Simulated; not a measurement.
Program: an electronic-structure code.

Input:

```yaml
crystal:
  periodic: [false, false, false]
  atoms:
    - { symbol: Sn, position_ang: [0.28257, 0.0, 0.19996] }
    - { symbol: H, position_ang: [0.288301, 0.0, 1.903753] }
    - { symbol: H, position_ang: [1.890935, 0.0, -0.362273] }
    - { symbol: H, position_ang: [-0.521153, 1.390625, -0.368469] }
    - { symbol: H, position_ang: [0.43257, 0.1, 0.19996] }
basis:
  gaussian: { orbitals: def2-TZVP }
hamiltonian:
  xc: pbe0
neb:
  order_check: false
  images: 7
  f_tol: 0.2
  max_iterations: 8
  final_atoms:
    - { symbol: Sn, position_ang: [-0.44685622, 0.0, -0.75967707] }
    - { symbol: H, position_ang: [2.69070909, 0.0, 2.50039879] }
    - { symbol: H, position_ang: [2.32283498, 0.0, 1.84957773] }
    - { symbol: H, position_ang: [-1.57359392, 1.25964, -1.29289873] }
    - { symbol: H, position_ang: [-1.57359392, -1.25964, -1.29289873] }
  initial_path: idpp
```

Run as:

```bash
$ dft run input.yaml --threads 1 --pin off --max-ram 2048MiB --backend cpu --events-out ev --progress --plain --runs-dir out
```

Task: Is this a sound run?

Result: The last atom was typed 0.18 Å from the first. The program accepted the input, but its numbers aren't properties of this system. It did not converge within its limit.

```
WARN: NEB end point (image 0): max|allowed force component| = 8.156e3 eV/Å (the criterion of neb.relax_end_points is 4.000e-2). That is over neb.f_tol: it is no minimum, so the barrier can be far off. Relax it first
NEB end point (image 8): max|allowed force component| = 2.519e-2 eV/Å (the criterion of neb.relax_end_points is 4.000e-2)
NEB iter   1: max|band force component| = 1.716e3 eV/Å  barrier→ = 0.0000 eV  barrier← = 1135.9963 eV  Δτ_max = 0.2000 Å  (235 SCF iters)
NEB iter   2: max|band force component| = 7.769e2 eV/Å  barrier→ = 0.0000 eV  barrier← = 1135.9963 eV  Δτ_max = 0.2000 Å  (242 SCF iters)
NEB iter   3: max|band force component| = 4.109e2 eV/Å  barrier→ = 0.0000 eV  barrier← = 1135.9963 eV  Δτ_max = 0.2000 Å  (221 SCF iters)
NEB iter   4: max|band force component| = 1.746e2 eV/Å  barrier→ = 0.0000 eV  barrier← = 1135.9963 eV  Δτ_max = 0.2000 Å  (219 SCF iters)
NEB iter   5: max|band force component| = 7.523e1 eV/Å  barrier→ = 0.0000 eV  barrier← = 1135.9963 eV  Δτ_max = 0.2000 Å  (202 SCF iters)
NEB iter   6: max|band force component| = 4.466e1 eV/Å  barrier→ = 0.0000 eV  barrier← = 1135.9963 eV  Δτ_max = 0.2000 Å  (197 SCF iters)
NEB iter   7: max|band force component| = 7.936e1 eV/Å  barrier→ = 0.0000 eV  barrier← = 1135.9963 eV  Δτ_max = 0.1006 Å  (205 SCF iters)
NEB iter   8: max|band force component| = 5.572e1 eV/Å  barrier→ = 0.0000 eV  barrier← = 1135.9963 eV  Δτ_max = 0.1959 Å  (197 SCF iters)
Error: NEB band did not converge after 8 iterations: max|band force component| = 5.57e1 eV/Å (threshold 2.0e-1); raise `neb.max_iterations` in a new run, which can start from the last band evaluated (`neb.initial_path`, with `crystal.atoms` and `neb.final_atoms` set to its first and last images), …
```

The PBE0/def2-TZVP path search behind this (5 atoms in its input) lasted 81 s of wall time on one thread of Arm Neoverse V1, with a peak memory of 0.14 GiB. The host was shared, so the time is rough. The program was a development build.
